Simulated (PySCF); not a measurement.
# EPR parameters of C6H6ClO

Species: C₆H₆ClO (doublet state).
Cartesian coordinates in Å at the GFN2-xTB level; atoms count from 1:
```xyz
14
C6H6ClO angstrom
C     -2.3654   -0.2375   -0.4094
O     -1.2253   -1.0480   -0.2298
C     -0.0568   -0.4391   -0.0202
C      0.2438    0.9288    0.0520
C      1.6054    1.0134    0.2871
Cl     2.5024    2.4419    0.4603
C      2.1696   -0.3075    0.3652
C      1.1544   -1.1936    0.1770
H     -3.2011   -0.9183   -0.5612
H     -2.5503    0.3815    0.4730
H     -2.2538    0.4097   -1.2839
H     -0.4321    1.7540   -0.0521
H      3.2052   -0.5219    0.5409
H      1.2033   -2.2638    0.1691
```

The hyperfine couplings belong to this conformer and change with its torsions.

As a line formula: `COC1=CC(Cl)=C[CH]1` [radical].

Method: PySCF, UKS B3LYP, pcH-1 on C Cl H O, non-relativistic, mean-field spin-orbit, GIAO. One conformer (not necessarily the lowest) at the GFN2-xTB geometry, without solvent, vibrations or thermal averaging. The geometry wasn't refined by DFT: couplings that depend on bond lengths, twists or pyramidal angles can differ widely from those at the functional's own minimum. The SCF solution wasn't tested for stability.

* g1, g2, g3: 2.00185, 2.00596, 2.00648
* g_iso: 2.00476
* Form of g: close to axial: the two nearest values differ by 11 % of g3 − g1
* ⟨S²⟩: 0.7601 (exact 0.7500)
* HOMO–LUMO gap, α and β orbitals: 6.63, 2.83 eV

Hyperfine couplings atom by atom, in mT; T1 to T3 are the principal values of the dipolar part; ρ(0) is the spin density at the nucleus (MHz turned into mT with g_iso):

| atom | isotope | a_iso | of which spin–orbit | T1 | T2 | T3 | Mulliken spin population | ρ(0) (bohr⁻³) |
| --- | --- | --- | --- | --- | --- | --- | --- | --- |
| C1 | 13C | -0.17 | 0.00 | -0.04 | -0.02 | 0.06 | -0.01 | -0.0042 |
| O2 | 17O | -0.59 | 0.00 | -1.79 | 0.86 | 0.92 | 0.11 | 0.0276 |
| C3 | 13C | 0.90 | 0.00 | -1.18 | -1.13 | 2.31 | 0.36 | 0.0225 |
| C4 | 13C | -1.04 | 0.00 | -0.56 | 0.28 | 0.28 | -0.14 | -0.0260 |
| C5 | 13C | 1.31 | 0.01 | -1.30 | -1.24 | 2.55 | 0.39 | 0.0324 |
| Cl6 | 35Cl | 0.13 | 0.00 | -0.66 | -0.47 | 1.13 | 0.06 | 0.0086 |
| C7 | 13C | -0.18 | 0.00 | -0.38 | -0.35 | 0.73 | 0.10 | -0.0045 |
| C8 | 13C | -0.12 | 0.00 | -0.42 | -0.39 | 0.81 | 0.11 | -0.0031 |
| H9 | 1H | -0.03 | 0.00 | -0.08 | -0.06 | 0.14 | 0.00 | -0.0002 |
| H10 | 1H | 0.47 | 0.00 | -0.08 | -0.06 | 0.14 | 0.01 | 0.0029 |
| H11 | 1H | 0.47 | 0.00 | -0.08 | -0.06 | 0.14 | 0.01 | 0.0029 |
| H12 | 1H | 0.19 | 0.00 | -0.13 | 0.03 | 0.10 | 0.00 | 0.0012 |
| H13 | 1H | -0.35 | 0.00 | -0.24 | -0.10 | 0.34 | -0.01 | -0.0022 |
| H14 | 1H | -0.38 | 0.00 | -0.25 | -0.10 | 0.34 | -0.01 | -0.0024 |

The largest Mulliken spin populations are on C5 (+0.39), C3 (+0.36), C4 (-0.14) and C8 (+0.11). The positive populations add up to 1.16 and the negative ones to -0.16, together 2S = 1.

C8, the radical centre as drawn in `COC1=CC(Cl)=C[CH]1`, holds a spin population of +0.11 out of 1.

Axes: g2 points within 8° of the C4–C5 bond and g3 points within 9° of the C3–C4 bond.

Under fast tumbling the dipolar parts average out, and these isotropic splittings remain: 1 × 1H (H14, I = 1/2, 2 lines) with 0.38 mT, 1 × 1H (H13, I = 1/2, 2 lines) with 0.35 mT, 3 × 1H (H9/H10/H11, I = 1/2, 4 lines) with 0.30 mT, 1 × 1H (H12, I = 1/2, 2 lines) with 0.19 mT and 1 × 35Cl (Cl6, I = 3/2, 4 lines) with 0.13 mT.

Nuclei that the bonding pattern makes equivalent are averaged, as if the motion that swaps them (rotation, inversion, ring flip) were fast. The three 1H nuclei of mean +8.5 MHz run from -0.7 to 13.1 MHz in the frozen geometry.

Main isotope only: 35Cl (natural samples also hold 24 % 37Cl, magnetic too, which adds its own pattern).

The 13C coupling of C5 (36.7 MHz) shows only in satellite lines or after enrichment, since that isotope makes up about 1.07 % of natural carbon.

The 17O coupling of O2 (-16.7 MHz) shows only in satellite lines or after enrichment, since that isotope makes up about 0.038 % of natural oxygen.

Time and hardware: the PySCF run behind this (14 atoms in its input) took 2.8 min of wall time on one thread of Intel Xeon at 2.5 GHz, with a peak memory of 0.97 GiB. The host was shared, so the time is rough.
